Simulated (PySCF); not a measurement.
Computed with PBE0-D3(BJ)/def2-TZVP in PySCF. Isolated molecules, 0 K electronic values unless said otherwise. Delta-SCF ions had no search for a lower state. Excitations are Tamm–Dancoff values on a coarser integration grid. The basis has no diffuse functions, so Rydberg states are missing or too high.

Reference species (SMILES): `[SiH2]=C([SiH3])[SiH3]` (neutral, multiplicity 1).

The vertical ionisation energy (Delta-SCF) is 8.82 eV. The dipole moment is 2.10 D, the HOMO is -7.11 eV and the T1 excitation (TDA) is 2.71 eV.

After one change: the vertical ionisation energy (Delta-SCF) falls by 0.35 eV; the dipole moment falls by 1.65 D; the HOMO goes up by 0.44 eV; the T1 excitation (TDA) rises by 1.35 eV.

Question: Which change was made? The new species is one of these.
A. `C1[SiH2][SiH2][SiH2]1`
B. `C[Si](=[SiH2])[SiH3]`
C. `[SiH3][Si@@H]1C[SiH2]1`
D. `C=[Si]([SiH3])[SiH3]`

Answer: C, `[SiH3][Si@@H]1C[SiH2]1`
